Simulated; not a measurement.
No94+, 8 electrons, occupied as [He] 2s2 2p4 (the NIST ground configuration). All-electron calculation, scalar-relativistic Kohn-Sham, exchange-only LDA, spin-polarised, spherical densities, point nucleus; open shells are filled with parallel spins first (spin-orbit coupling, left out, can overturn this in heavy ions). Program: a radial shooting solver on a logarithmic mesh with Libxc functionals.

Unscreened Slater integrals over Kohn-Sham orbitals (hartree). They are taken over the spin-up orbitals. Empty in this configuration: 3s.

integral,value
"F0(2p,2p)",19.966
"F2(2p,2p)",9.3550
"F0(2p,2s)",19.334
"G1(2p,2s)",11.368
"F0(2p,1s)",27.455
"G1(2p,1s)",5.0796
"F0(2p,3s)",10.094
"G1(2p,3s)",1.1215
"F0(2s,2s)",19.049
"F0(2s,1s)",27.515
"G0(2s,1s)",3.1405
"F0(2s,3s)",10.038
"G0(2s,3s)",0.91910
"F0(1s,1s)",83.932
"F0(1s,3s)",12.056
"G0(1s,3s)",0.74119
"F0(3s,3s)",7.7739

Derived for the open shells (J is the average intra-shell exchange parameter used in DFT+U). 2p: J = F2/5 = 1.871 hartree.

Time and hardware: the calculation behind this took 0.1 s of wall time on one thread (processor not recorded).
